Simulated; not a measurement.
Born–Oppenheimer molecular dynamics of CH₁₀BNSi₂ (15 atoms, charge 0, multiplicity 1). It goes on from the last frame of an earlier run, with new velocities.

Level of theory: UKS PBE-D4/STO-3G.

- ensemble: NVT, Langevin thermostat
- time step: 2 fs
- steps asked: 40
- set temperature: 700 K
- friction: 0.05 /fs
- seed: 424274

First frame:

```xyz
15
Properties=species:S:1:pos:R:3
C -1.852 -0.094 -1.176
Si 0.134 0.005 -0.649
Si 0.461 -1.967 0.391
B 0.216 1.298 0.717
N 1.424 1.826 1.218
H -2.046 -1.120 -1.333
H -2.633 0.336 -0.403
H -1.966 0.457 -2.078
H 1.135 0.082 -1.677
H -0.819 -2.070 1.103
H 1.463 -2.101 1.448
H 0.622 -3.036 -0.529
H -0.839 1.675 1.098
H 1.585 2.171 2.181
H 2.262 1.240 0.855
```

Q: What does the run give?

A: All steps were run.

```
steps done                                               : 40
time covered                                             : 80 fs
mean temperature over the second half                    : 663 K
spread of the potential energy over the second half      : 17.7 meV per atom
mean potential energy of the second half above the start : 8.2 meV per atom
```

A step of 2 fs is long for free X–H stretches (periods near 10 fs) and can bias their spread and the temperature. A run of 0.08 ps of so small a system gives no equilibrium averages. Limits of this set-up: minimal basis.

Q: What happens to the structure?

A: The same pairs are bonded in the first frame and the last. Pairs count as bonded within 1.25 times the sum of covalent radii (0.12 Å more for H–H). Another seed would give other details.

Q: How do temperature and energy run in time?

A: 
```tsv
time (fs)	T (K)	potential energy less start (eV)
0.0	653	0.000
6.0	577	0.230
12.0	524	-0.087
18.0	579	0.009
24.0	642	0.173
30.0	692	0.303
36.0	639	0.387
42.0	579	0.260
48.0	609	-0.289
54.0	811	-0.115
60.0	690	0.198
66.0	709	0.382
72.0	504	0.277
78.0	779	0.043
```

Run time: 100 s on 1 thread of Intel(R) Xeon(R) 6975P-C (Granite Rapids), with other jobs on the host, peak memory 0.14 GiB.
